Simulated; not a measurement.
Reactions of CH₅BFNSi, SMILES `C=NB(F)[SiH3]`.

Program: an electronic-structure code. Geometries: PBE0-D4/def2-TZVP. ΔE: electronic, gas phase. CCSD(T)/CBS is the MP2 limit (def2-TZVPP, def2-QZVPP) plus CCSD(T) − MP2 in def2-TZVPP, frozen cores. This one scheme is used for every species. DFT in def2-TZVPP. B3LYP here is the variant with VWN-RPA as its local correlation; programs differ in this. def2 core potentials past Kr. For Ge, In, Se, Sn outer-core shells are correlated without core-valence functions, which leaves a few kJ/mol of doubt a bond. Scalar relativity is left out up to krypton. One conformer a species, not always the lowest.

| reaction | B3LYP-D4 (kJ/mol) | B2PLYP (kJ/mol) | ωB97X-V (kJ/mol) |
| --- | --- | --- | --- |
| `C=NB(F)[SiH3]` + `N=CBO` → `OBB(F)[SiH3]` + `C=NC=N` | 163 | 162 | 154 |
| `C=NB(F)[SiH3]` + `C[NH][GeH3]` → `CNB(F)[SiH3]` + `C=[N][GeH3]` | -42 | -45 | -48 |
| `C=NB(F)[SiH3]` + `[OH][SnH3]` → `[SiH3][O][SnH3]` + `C=NBF` | -120 | -125 | -119 |
| `C=NB(F)[SiH3]` + `CC(F)(F)[SeH]` → `FB([SiH3])[SeH]` + `C=NC(C)(F)F` | -4 | -12 | -19 |
| `C=NB(F)[SiH3]` + `[OH][AlH][CH2]F` → `F[CH2][AlH][O][SiH3]` + `C=NBF` | -123 | -127 | -121 |
| `C=NB(F)[SiH3]` + `[OH][GeH3]` → `[SiH3][O][GeH3]` + `C=NBF` | -116 | -121 | -115 |
| `C=NB(F)[SiH3]` + `[SiH3]S[SiH2]S` → `[SiH3]S[SiH2]S[SiH3]` + `C=NBF` | -84 | -81 | -83 |
| `C=NB(F)[SiH3]` + `F[CH2][InH][F]` → `F[CH2][InH][SiH3]` + `C=NB(F)F` | -91 | -96 | -95 |
| `C=NB(F)[SiH3]` + `CN[SiH2]F` → `F[SiH2]N[SiH3]` + `C=NB(C)F` | -149 | -155 | -151 |
| `C=NB(F)[SiH3]` + `N[SiH](O)Cl` → `N[SiH]([SiH3])Cl` + `C=NB(O)F` | -18 | -16 | -21 |

Give the CCSD(T)/CBS values in the same order. (Estimate.)

The program gave: 160, -49, -123, -20, -123, -118, -87, -97, -157, -19 kJ/mol.

Largest T1 diagnostic: 0.015, for `OBB(F)[SiH3]`.

Wall times of runs on species here (6 to 13 atoms): PBE0-D4/def2-TZVPP single point (28 runs), 0.4 to 5.5 s each on 2 to 4 threads, plus one NVIDIA H100 GPU for one of the runs; PBE0-D4/def2-TZVP vibrational analysis (19 runs), 11 s to 3.4 min each on 2 to 4 threads, plus one NVIDIA H100 GPU for one of the runs. They ran on various AMD EPYC, Arm Neoverse and Intel Xeon processors (where recorded). Some hosts and some GPUs were shared, so the times are rough. The program was a development build.
